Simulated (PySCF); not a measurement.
Ionisation energy of Bh⁷⁶⁺ by level of theory

Bh⁷⁶⁺ [Ar] 3d10 4s2 4p1 (2P) → Bh⁷⁷⁺ [Ar] 3d10 4s2 (1S), as a difference of total energies. Computed with PySCF 2.14 in an even-tempered Gaussian basis (17 s from 14 bohr⁻², ratio 2.5; 14 p from 19 bohr⁻², ratio 2.5; 7 d from 33 bohr⁻², ratio 2.5; 4 f from 85 bohr⁻², ratio 2.7; 4 g from 130 bohr⁻², ratio 2.7), with the spin-free X2C one-electron Hamiltonian (Gaussian nucleus). Correlated levels: outer shells: [Ne] frozen; virtual orbitals above 40 to 60 times the deepest correlated orbital energy dropped. The calculations carry no spin-orbit coupling.

```json
{"method": "UHF", "ionisation energy (eV)": "6217.0"}
{"method": "LDA", "ionisation energy (eV)": "6220.5"}
{"method": "PBE", "ionisation energy (eV)": "6220.2"}
{"method": "PBE0", "ionisation energy (eV)": "6219.7"}
{"method": "r2SCAN", "ionisation energy (eV)": "6219.2"}
{"method": "revPBE", "ionisation energy (eV)": "6219.5"}
{"method": "B3LYP", "ionisation energy (eV)": "6220.8"}
{"method": "MP2 (outer shells)", "ionisation energy (eV)": "6218.1"}
{"method": "SCS-MP2 (outer shells)", "ionisation energy (eV)": "6218.0"}
```

A first-order spin-orbit estimate (lowest level to lowest level, LS coupling) adds 406.1 eV.

Breit and QED terms and the two-electron picture change are absent.

First order in ζ underestimates the shift of j = l − 1/2 levels at high Z.

For comparison: 6760 ± 110 eV (theoretical estimate listed by NIST; NIST Atomic Spectra Database, ionization energies).
